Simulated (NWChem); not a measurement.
C6H5CuO; SMILES of its parts [O+]#[C-]->[Cu+].c1cc[cH-]c1

```xyz
13

Cu     0.0000     0.0000    -0.3464
C     -0.9732    -0.7261     1.4179
C     -0.9913     0.7012     1.4179
C      0.3605     1.1595     1.4179
C      1.2141     0.0154     1.4179
C      0.3899    -1.1499     1.4179
H     -1.8400    -1.3729     1.4515
H     -1.8743     1.3257     1.4515
H      0.6816     2.1922     1.4515
H      2.2956     0.0291     1.4515
H      0.7371    -2.1742     1.4515
O      0.0000     0.0000    -3.2484
C      0.0000     0.0000    -2.0984
```
Atoms are numbered in this order, from 1.

Computed with NWChem. Coordinates come from a B3LYP/6-31G* (spherical d) optimisation. No frequency run checked for a minimum. B3LYP is NWChem's, with the RPA form of VWN correlation. Vzz is the largest principal value of the second derivative of the potential at the nucleus (NWChem prints the opposite sign); η is the asymmetry. Non-relativistic.

Estimate the computed values for B3LYP/def2-SVP. Quantities: Vzz Cu1 (a.u.); η Cu1; Vzz O12 (a.u.); η O12.


* **Vzz Cu1 (a.u.)**: 0.044
* **η Cu1**: 0.00
* **Vzz O12 (a.u.)**: -0.243
* **η O12**: 0.00
